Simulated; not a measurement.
CH10BNSi2, SMILES `BN(C)[SiH2][SiH3]`. The species carries charge 0 and has multiplicity 1.

```xyz
15

B    -1.403    0.145    0.915
N    -0.519   -0.686    0.229
C    -0.727   -2.127    0.146
Si    0.909   -0.071   -0.590
Si    1.120    2.246   -0.379
H    -1.190    1.325    0.955
H    -2.363   -0.326    1.457
H    -1.635   -2.401    0.683
H    -0.825   -2.451   -0.895
H     0.115   -2.671    0.587
H     0.834   -0.465   -2.027
H     2.107   -0.763   -0.031
H     1.258    2.648    1.044
H    -0.037    2.951   -0.987
H     2.357    2.647   -1.108
```

Q: What are the harmonic wavenumbers in cm⁻¹ at PBE0-D4/def2-TZVP (finite differences of forces, unscaled)? (Best estimate.)

A: the program gave: 51, 133, 147, 175, 254, 268, 367, 373, 429, 509, 529, 607, 683, 738, 803, 884, 928, 932, 940, 958, 998, 1050, 1147, 1197, 1223, 1417, 1461, 1487, 1505, 2189, 2191, 2209, 2229, 2238, 2556, 2633, 3032, 3091, 3138.

Q: Is this a minimum?

A: Yes, all 39 modes are real.

Q: Give the ideal-gas thermochemistry at 298.15 K and 1 bar (rigid rotor, harmonic oscillator; point group Cs, symmetry number 1).

A: Zero-point energy 285.3 kJ/mol; H(298) − E = 310.8 kJ/mol; entropy 376.4 J/(mol·K), of which translation 166.7, rotation 115.3, vibration 94.4; G(298) − E = 198.5 kJ/mol. Modes under 100 cm⁻¹ are hindered rotations or soft bends, so the harmonic entropy is rough.

Q: And at 400, 500, 600, 800 and 1000 K?

A: 
| T (K) | H − E (kJ/mol) | S (J/mol/K) | G − E (kJ/mol) |
| --- | --- | --- | --- |
| 400 | 326.6 | 421.9 | 157.9 |
| 500 | 345.1 | 462.9 | 113.6 |
| 600 | 365.9 | 500.8 | 65.4 |
| 800 | 413.2 | 568.7 | -41.7 |
| 1000 | 466.3 | 627.9 | -161.5 |

Q: Rotational constants (cm⁻¹)?

A: 0.2037, 0.05527, 0.0452.

Wall-clock times of runs on this molecule (15 atoms): PBE0-D4/def2-TZVP relaxation, 34 s; PBE0-D4/def2-TZVP vibrational analysis, 4.5 min. They ran on 4 threads of Arm Neoverse V1. The hosts were shared, so the times are rough. The program was a development build.
